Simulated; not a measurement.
Q: All-electron atom: Fr29+ in [Kr] 4d10 4f12. Calculated with a radial shooting solver on a logarithmic mesh with Libxc functionals: Dirac Kohn-Sham, exchange-only PBE, spin-unpolarised, spherical densities, finite nucleus; open shells fill j = l - 1/2 first; Fermi nuclear charge, rms radius 5.6951 fm. Some entries of the table are withheld. Estimate them.

orbital  occ.  eigenvalue (hartree)  <1/r> (bohr^-1)  <r> (bohr)
1s1/2       2             -3747.915            111.3     0.01480
2s1/2       2                   (1)            27.83         (2)
2p1/2       2             -686.1116            27.80         (3)
2p3/2       4             -579.1193            21.37         (4)
3s1/2       2             -198.7057            10.19      0.1596
3p1/2       2             -187.3088              (5)      0.1503
3p3/2       4             -162.9406              (6)      0.1675
3d3/2       4             -144.3957            8.321      0.1449
3d5/2       6             -139.3048            7.961      0.1500
4s1/2       2             -70.38194            4.423      0.3449
4p1/2       2             -65.29725            4.323         (7)
4p3/2       4             -58.86947            3.749         (8)
4d3/2       4             -50.61706            3.584      0.3720
4d5/2       6             -49.38340            3.462      0.3815
4f5/2       6             -38.64601            3.220      0.3662
4f7/2       6             -38.32228            3.175      0.3706

A: 
(1) 2s1/2 eigenvalue (hartree): -711.0386
(2) 2s1/2 <r> (bohr): 0.06147
(3) 2p1/2 <r> (bohr): 0.05009
(4) 2p3/2 <r> (bohr): 0.05964
(5) 3p1/2 <1/r> (bohr^-1): 10.11
(6) 3p3/2 <1/r> (bohr^-1): 8.419
(7) 4p1/2 <r> (bohr): 0.3434
(8) 4p3/2 <r> (bohr): 0.3760

Timing: the run behind this took 0.12 s of wall time on one thread (processor not recorded).
